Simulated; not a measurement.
Reactions of C3H6O2, SMILES `CCC(=O)O`.

Program: an electronic-structure code. Geometries: PBE0-D4/def2-TZVP. ΔE: electronic, gas phase. CBS: MP2 limit from def2 TZ/QZ plus the TZ coupled-cluster correction, frozen cores. This one scheme is used for every species. Elements past krypton have def2 core potentials. For Ga, Te outer-core shells are correlated without core-valence functions, which leaves a few kJ/mol of doubt a bond. Scalar relativity is left out up to krypton. One conformer a species, not always the lowest.

Order these by ΔE at CCSD(T)/CBS, lowest first. (Estimate.)
A. `CCC(=O)O` + H₂Te → `O=C(O)[TeH]` + ethane
B. `CCC(=O)O` + `SCc1ccccc1` → `CCSCc1ccccc1` + `O=CO`
C. `CCC(=O)O` + `[OH][Ga]([OH])[OH]` → `C[O][Ga]([OH])[OH]` + acetic acid
D. `CCC(=O)O` → `C=COCO`

A (+12.9 kJ/mol), B (+29.3 kJ/mol), C (+64.8 kJ/mol), D (+170.4 kJ/mol).

Largest T1 diagnostic: 0.016, for `O=CO`.

Wall-clock times of runs on species here: PBE0-D4/def2-TZVP vibrational analysis (8 runs), 1.5 s to 2.5 min each. They ran on 2 to 4 threads of various AMD EPYC, Arm Neoverse and Intel Xeon processors (where recorded), plus one NVIDIA H100 GPU for one of the runs. Some shared hosts and GPUs; development build.
